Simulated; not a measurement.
Reactions of C$_{3}$H$_{10}$BN, SMILES `CC(C)BN`.

Calculated with an electronic-structure code (gas phase, PBE0-D4/def2-TZVP geometries, no zero-point term in ΔE). CBS: MP2 limit from def2 TZ/QZ plus the TZ coupled-cluster correction, frozen cores. This one scheme is used for every species. DFT in def2-TZVPP. For Ge outer-core shells are correlated without core-valence functions, which leaves a few kJ/mol of doubt a bond. Scalar relativity is left out up to krypton. One conformer a species, not always the lowest.

| reaction | PBE0-D4 (kcal/mol) |
| --- | --- |
| `CC(C)BN` + `NC=O` → `NBNC=O` + `CCC` | -20.3 |
| `CC(C)BN` + H₂S → `NBS` + `CCC` | -18.7 |
| `CC(C)BN` + `CCS` → `CCSC(C)C` + `BN` | 7.5 |
| `CC(C)BN` + `[SH][GeH3]` → `NB[S][GeH3]` + `CCC` | -19.0 |
| `CC(C)BN` + H₂O → `NBO` + `CCC` | -29.5 |
| `CC(C)BN` + `NC[SiH3]` → `NBC(N)[SiH3]` + `CCC` | -4.1 |
| `CC(C)BN` + `CC(C)(C)O` → `CC(C)OC(C)(C)C` + `BN` | 14.6 |
| `CC(C)BN` + `C1=CC1` → `NBC1C=C1` + `CCC` | -3.8 |

Q: Give the CCSD(T)/CBS values in the same order. (Estimate.)

A: the program gave: -20.8, -17.4, 6.8, -18.2, -28.7, -3.4, 14.1, -3.8 kcal/mol.

Largest T1 diagnostic: 0.016, for `NC=O`.

Wall-clock times of runs on species here: PBE0-D4/def2-TZVP vibrational analysis (15 runs), 0.8 s to 4.6 min each. They ran on 2 to 4 threads of various AMD EPYC, Arm Neoverse and Intel Xeon processors (where recorded). Some shared hosts; development build.
